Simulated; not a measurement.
C₂HCl₂, SMILES Cl[C]=CCl (connectivity only; charge and spin as stated), charge +1, multiplicity 1.

Coordinates come from a PBE0-D3(BJ)/def2-SVP optimisation. The spin state was assumed, not searched. The isomer is the one that the SMILES or the coordinates give; other isomers of the formula were not compared.

Two levels are set side by side: PBE/def2-SVPD and PBE0/def2-SVPD. Energy differences of separate SCF runs at the same geometry; the states with an electron removed or added have multiplicity 2 and 2. Differences are taken from unrounded values.

```json
[
 {"quantity": "vertical ionisation energy (eV)", "PBE0": "16.23"},
 {"quantity": "vertical electron affinity (eV)", "PBE0": "8.32"},
 {"quantity": "vertical singlet–triplet gap (eV)", "PBE0": "1.11"}
]
```

Problem. What does PBE give, and how far is it from PBE0? (An estimate is asked for; the answer gives what the named calculation found.)

Solution. 
| quantity | PBE | PBE minus PBE0 |
|---|---|---|
| vertical ionisation energy (eV) | 15.98 | -0.26 |
| vertical electron affinity (eV) | 8.11 | -0.22 |
| vertical singlet–triplet gap (eV) | 1.14 | 0.03 |
